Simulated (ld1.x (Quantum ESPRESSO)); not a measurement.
Cm (Z = 96): excitation energies, all-electron against TM

curium (Cm), norm-conserving Troullier–Martins (Kleinman–Bylander form), made with ld1.x (Quantum ESPRESSO) 7.5 (PBE, scalar-relativistic). Core [Xe] 4f14 5d10, reference 5f7 6s2 6p6 6d1.5 7s1.5 7p0. Waves: 6p (bound): rc 2.45 bohr; 6d (bound): rc 2.50 bohr; 5f (bound): rc 0.95 bohr; 6s (bound): rc 1.70 bohr. Local part: the s channel. Core correction: a·sin(br)/r model core inside 0.55 bohr.

Occupied shells without a wave of their own: 7s. They enter only through the test configuration that unscreens the potential, and ld1.x also counts them in the model core charge.

Energies are relative to the spin-unpolarised reference configuration 5f7 6s2 6p6 6d1.5 7s1.5 7p0; without spin polarisation the order of configurations can differ from experiment. The frozen-core shift is the all-electron ΔE with the core orbitals held at their reference shape minus the fully relaxed ΔE.

ld1.x takes every shell without a wave as core, so the model core holds the 7s electrons as well and exchange and correlation see them twice. This cancels in the reference configuration, but the file is broken for other ones, and its errors say nothing about a proper core correction.

| valence configuration | charge | ΔE all-electron (eV) | error AE − PS (meV) | frozen-core shift (meV) |
| --- | --- | --- | --- | --- |
| 5f7 6s2 6p6 6d1 7s2 7p0 | 0 | -1.274 | +127 | -1.5 |
| 5f7 6s2 6p6 6d1 7s1 7p0 | +1 | 5.868 | -242 | +2.7 |
| 5f7 6s2 6p6 6d1 7s0 7p0 | +2 | 18.699 | -961 | +9.7 |
| 5f7 6s2 6p6 6d1 7s0 7p2 | 0 | 6.065 | -445 | +2.8 |
| 5f7 6s2 6p6 6d2 7s0 7p0 | +1 | 8.022 | -586 | n/a |
| 5f6 6s2 6p6 6d0 7s0 7p0 | +4 | 75.785 | -1777 | +5.0 |
| 5f7 6s2 6p6 6d0 7s2 7p0 | +1 | 3.926 | +119 | +0.4 |

A variational frozen-core shift is positive and of second order in the change. This column holds negative values, so the frozen-core run of ld1.x carries numerical noise or an error of first order here, and the column gives no more than the rough size of the effect.

Run time: the run behind this took 4.2 s of wall time on one thread (processor not recorded).
